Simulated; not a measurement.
Q: Species: Cm+. Configuration: [Rn] 5f9 (not the ground configuration). All-electron calculation, scalar-relativistic Kohn-Sham, r2SCAN, spin-unpolarised, spherical densities, finite nucleus; meta-GGA in the generalised Kohn-Sham scheme; Fermi nuclear charge, rms radius 5.8153 fm. Program: a radial shooting solver on a logarithmic mesh with Libxc functionals. Some entries of the table are withheld. Estimate them.

orbital,occ.,eigenvalue (hartree),<1/r> (bohr^-1),<r> (bohr)
1s,2,-4734.794,132.6,0.01280
2s,2,-901.4486,31.31,0.05370
2p,6,-737.5329,25.52,0.05065
3s,2,-231.2964,11.51,0.1386
3p,6,-186.1048,9.889,0.1438
3d,10,-149.2641,9.116,0.1312
4s,2,-60.71808,5.029,0.2988
4p,6,-45.93394,(1),0.3233
4d,10,-31.84363,3.954,0.3349
4f,14,-17.26066,3.611,(2)
5s,2,(3),2.288,0.6156
5p,6,-9.11607,1.965,0.6942
5d,10,(4),1.643,0.8082
6s,2,-2.05529,0.9608,1.376
6p,6,-0.99370,0.7406,1.740
5f,9,-0.18326,1.014,1.384

A: 
(1) 4p <1/r> (bohr^-1): 4.382
(2) 4f <r> (bohr): 0.3276
(3) 5s eigenvalue (hartree): -13.75920
(4) 5d eigenvalue (hartree): -4.40223

The run behind this needed 0.13 s on one thread (processor not recorded).
